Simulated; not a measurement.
Consider the ligand exchange at a B–N bond: `CC(C)NB(F)Cl` + NH₃ → `NB(F)Cl` + `CC(C)N`.

Isolated molecules relaxed with PBE0-D4/def2-TZVP; ΔE leaves out vibrations. CCSD(T)/CBS is the MP2 limit (def2-TZVPP, def2-QZVPP) plus CCSD(T) − MP2 in def2-TZVPP, frozen cores. This one scheme is used for every species. DFT in def2-TZVPP. Each species was taken in one conformer, which may not be the lowest.

`CC(C)NB(F)Cl`:

Z-matrix (Å, degrees):
```
C
C 1 1.520
H 1 1.092 2 110.8
H 1 1.095 2 110.7 3 119.4
H 1 1.091 2 110.8 3 -120.5
C 2 1.520 1 111.8 3 -58.0
N 2 1.452 1 110.6 3 178.2
H 2 1.093 1 108.7 3 61.9
H 6 1.092 2 110.8 1 58.0
H 6 1.095 2 110.7 1 -61.5
H 6 1.091 2 110.8 1 178.5
B 7 1.386 2 129.0 1 -119.2
H 7 1.010 2 114.4 1 61.2
F 12 1.332 7 119.9 2 -179.9
Cl 12 1.768 7 122.6 2 0.1
```

NH₃:

Z-matrix (Å, degrees):
```
N
H 1 1.013
H 1 1.013 2 107.1
H 1 1.013 2 107.1 3 -114.5
```

`NB(F)Cl`:

Z-matrix (Å, degrees):
```
N
B 1 1.388
H 1 1.003 2 122.7
H 1 1.005 2 122.0 3 180.0
F 2 1.328 1 120.6 3 -180.0
Cl 2 1.766 1 121.2 3 -0.0
```

`CC(C)N`:

Cartesian coordinates in Å:
```
C 0.964 0.927 0.373
C -0.229 0.189 -0.204
C 0.157 -1.196 -0.688
N -1.249 0.060 0.831
H 0.682 1.926 0.718
H 1.369 0.377 1.227
H 1.752 1.043 -0.375
H -0.591 0.762 -1.075
H 0.922 -1.140 -1.465
H -0.706 -1.723 -1.106
H 0.545 -1.790 0.144
H -1.545 0.973 1.154
H -2.070 -0.407 0.465
```

```
             level  ΔE (eV)
           ωB97M-V     0.08
            B2PLYP     0.06
     HF/def2-TZVPP    -0.01
CCSD(T)/def2-TZVPP     0.10
```

Task: What does CCSD(T)/CBS give? (An estimate is asked.)

Result: Computed: +0.11 eV. The listed levels differ from it by -0.03, -0.05, -0.12, -0.01 eV.

Largest T1 diagnostic among the species: 0.011.

The D4 term adds +0.07 eV with B3LYP and +0.04 eV with PBE0; it sums over pairs of atoms, weighted by their polarisabilities, and B3LYP, whose exchange is more repulsive, gets the larger term. In def2-TZVPP, CCSD(T) changes the Hartree–Fock value by +0.11 eV (the triples alone add +0.02 eV) and MP2 changes it by +0.12 eV.

B3LYP here is the variant with VWN-RPA as its local correlation; programs differ in this.

CCSD(T)/CBS has its own doubt, a few kJ/mol and more with outer-core shells, so smaller differences from it don't rank the levels.

Wall times of runs on species here (4 to 15 atoms): PBE0-D4/def2-TZVPP single point (4 runs), 0.46 to 2.6 s each on 2 to 4 threads, plus one NVIDIA H100 GPU for one of the runs; wB97M-V/def2-TZVPP single point (4 runs), 1.9 to 11 s each on 2 to 4 threads, plus one NVIDIA H100 GPU for one of the runs; MP2/def2-QZVPP single point (3 runs), 4.4 to 21 s each on 2 to 4 threads, plus one NVIDIA H100 GPU for one of the runs; PBE0-D4/def2-TZVP vibrational analysis (3 runs), 7.5 s to 1.7 min each on 2 to 4 threads. They ran on AMD EPYC 7R13 or Arm Neoverse V2 (where recorded). Some hosts and some GPUs were shared with other jobs. The program was a development build.
